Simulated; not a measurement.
Values are calculated unless marked as measured or tabulated.
Species: Se XIV. Configuration: [Ne] 3s2 3p5.75 3d3 4s0.25 (fractional occupations, a model configuration). Level of theory: Dirac Kohn-Sham, PBEsol, spin-unpolarised, spherical densities, finite nucleus; open shells fill j = l - 1/2 first; Fermi nuclear charge, rms radius 4.14 fm (a radial shooting solver on a logarithmic mesh with Libxc functionals).

Normalised radial functions P(r) = r R(r) (large component), r in bohr:

```
   r/bohr * 3p1/2, o 3d5/2 (the largest magnitude, 1.5, reaches the edge; | marks zero, & curves that meet)
  0.00189                             &
 0.002422                             &
 0.003104                             &
 0.003946                             &
 0.005056                             &
 0.006479                             &
 0.008303                             o*
  0.01064                             o*
  0.01363                             o *
  0.01747                             o *
  0.02221                             o  *
  0.02846                             o    *
  0.03648                             o      *
  0.04674                             |o       *
   0.0599                             | o         *
  0.07676                             |  o          *
  0.09836                             |    o         *
    0.125                             |       o     *
   0.1602                             |        *  o
   0.2053                             |*               o
   0.2631                   *         |                    o
   0.3372        *                    |                        o
   0.4321  *                          |                         o
   0.5537   *                         |                      o
   0.7039          *                  |                o
    0.902                   *         |         o
    1.156                         *   |   o
    1.481                            *|o
    1.898                             &
    2.432                             &
    3.117                             &
```

3p1/2: eigenvalue -508.37 eV, 1 radial node at r = 0.209 bohr, <r> = 0.521 bohr, 90 % of the charge inside 0.780 bohr. 3d5/2 (empty): eigenvalue -406.05 eV, 0 radial nodes, <r> = 0.496 bohr, 90 % of the charge inside 0.776 bohr.

The run behind this took 0.1 s (wall time) on one thread (processor not recorded).
